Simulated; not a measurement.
Basis sets compared for [FeCp(C5H4CCH)]+ (C₁₂H₁₀Fe⁺). Total charge 1; doublet. Geometry PBE-D4/def2-SVP. The program on 2 threads of AMD EPYC 7R13 on a shared host and a share (18 GiB) of an NVIDIA H100 80GB HBM3; times are rough, and most runs start from earlier orbitals.

```tsv
atom	x (Å)	y (Å)	z (Å)
Fe1	0.2272	-0.2313	-0.2740
C2	0.4849	1.5920	-1.2071
C3	0.6013	0.5584	-2.1979
C4	1.6950	-0.2877	-1.8317
C5	2.2577	0.2083	-0.6130
C6	1.5148	1.3753	-0.2211
H7	-0.2569	2.4011	-1.2028
H8	-0.0501	0.4253	-3.0715
H9	2.0149	-1.1919	-2.3663
H10	3.0983	-0.2365	-0.0647
H11	1.7024	1.9921	0.6673
C12	-1.2752	-0.1869	1.2687
C13	-1.7362	0.9641	1.9513
C14	-2.1557	1.9397	2.5640
C15	-0.1427	-1.0042	1.6409
C16	-0.0065	-2.0499	0.6687
C17	-1.0282	-1.8675	-0.3293
C18	-1.7958	-0.7096	0.0262
H19	-2.5372	2.7945	3.1118
H20	0.4835	-0.8450	2.5275
H21	0.7443	-2.8502	0.6890
H22	-1.1967	-2.5032	-1.2080
H23	-2.6430	-0.2870	-0.5281
```

Single mean-field runs in def2-TZVP are fitted with def2-universal-jkfit.

```json
{"level": "PBE-D4/def2-SVP", "functions": "249", "energy (Eh)": "-1725.4694", "HOMO (eV)": "-9.60", "LUMO (eV)": "-9.13", "wall time": "3.1 s"}
{"level": "PBE0-D4/def2-SVP", "functions": "249", "energy (Eh)": "-1725.4846", "HOMO (eV)": "-11.17", "LUMO (eV)": "-7.12", "wall time": "4 s"}
```

Estimate the rows for PBE-D4/def2-TZVP, PBE0-D4/def2-TZVP.


| level | functions | energy (Eh) | HOMO (eV) | LUMO (eV) | wall time |
| --- | --- | --- | --- | --- | --- |
| PBE-D4/def2-TZVP | 477 | -1726.1294 | -9.59 | -9.09 | 3.9 s |
| PBE0-D4/def2-TZVP | 477 | -1726.1370 | -11.13 | -7.05 | 5.5 s |
